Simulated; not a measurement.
Reactions of F3HHfSe, SMILES `[F][Hf]([F])([F])[SeH]`.

Computed with an electronic-structure code on PBE0-D4/def2-TZVP structures; ΔE is electronic, products minus reactants. CCSD(T)/CBS adds triple-zeta CCSD(T) − MP2 to the extrapolated MP2 energy (def2 sets, frozen cores). This one scheme is used for every species. DFT in def2-TZVPP. Elements past krypton have def2 core potentials. For Br, Hf, Se outer-core shells are correlated without core-valence functions, which leaves a few kJ/mol of doubt a bond. Scalar relativity is left out up to krypton. Each species was taken in one conformer, which may not be the lowest.

```
                                                                                       reaction  B2PLYP (eV)
                   `[F][Hf]([F])([F])[SeH]` + dimethylamine → `C[N](C)[Hf]([F])([F])[F]` + H₂Se         0.28
                                `[F][Hf]([F])([F])[SeH]` + HBr → `[F][Hf]([F])([F])[Br]` + H₂Se        -0.66
                             `[F][Hf]([F])([F])[SeH]` + H₂Se → `[F][Hf]([F])([SeH])[SeH]` + H–F         0.88
                         `[F][Hf]([F])([F])[SeH]` + `N=C=O` → `O=C=[N][Hf]([F])([F])[F]` + H₂Se        -0.42
               `[F][Hf]([F])([F])[SeH]` + `OCC(F)(F)F` → `FC(F)(F)C[O][Hf]([F])([F])[F]` + H₂Se        -0.46
`[F][Hf]([F])([F])[SeH]` + `N[SiH]([SiH3])Br` → `[F][Hf]([F])([F])[Br]` + `N[SiH]([SiH3])[SeH]`        -0.20
                                `[F][Hf]([F])([F])[SeH]` + H₂O → `[OH][Hf]([F])([F])[F]` + H₂Se        -0.44
                                `[F][Hf]([F])([F])[SeH]` + H₂S → `[F][Hf]([F])([F])[SH]` + H₂Se         0.07
```

Q: Give the CCSD(T)/CBS values in the same order. (Estimate.)

A: Computed: 0.27, -0.64, 0.74, -0.38, -0.42, -0.21, -0.36, 0.09 eV.

Largest T1 diagnostic: 0.018, for `N=C=O`.

Wall times of runs on species here (2 to 13 atoms): PBE0-D4/def2-TZVPP single point (18 runs), 0.15 to 8 s each on 2 to 4 threads, plus one NVIDIA H100 GPU for 2 of the runs; PBE0-D4/def2-TZVP vibrational analysis (17 runs), 0.8 s to 4.4 min each on 2 to 4 threads, plus one NVIDIA H100 GPU for 2 of the runs. They ran on various AMD EPYC, Arm Neoverse and Intel Xeon processors (where recorded). Some hosts and some GPUs were shared, so the times are rough. The program was a development build.
